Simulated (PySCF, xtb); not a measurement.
Al(H)2(F)(SH2) (AlFH₄S), SMILES S.[AlH2][F] (of its parts, which are bonded in the computed structure), neutral, multiplicity 1.

Harmonic wavenumbers (cm⁻¹) from GFN2-xTB (xtb 6.7.1) at its own minimum, in rising order: 102, 149, 242, 293, 364, 422, 454, 633, 708, 821, 1122, 1816, 1819, 2399, 2400.

Problem. What does B3LYP-D3(BJ)/def2-TZVP run with PySCF give at its own minimum? (The exact figures need the calculation; the answer reports its results.)

Solution. 99, 126, 213, 289, 435, 543, 580, 679, 746, 808, 1206, 1931, 1931, 2672, 2682. Paired by order, the mean absolute difference is 89 cm⁻¹ and the zero-point energies are 19.7 and 21.4 kcal/mol.
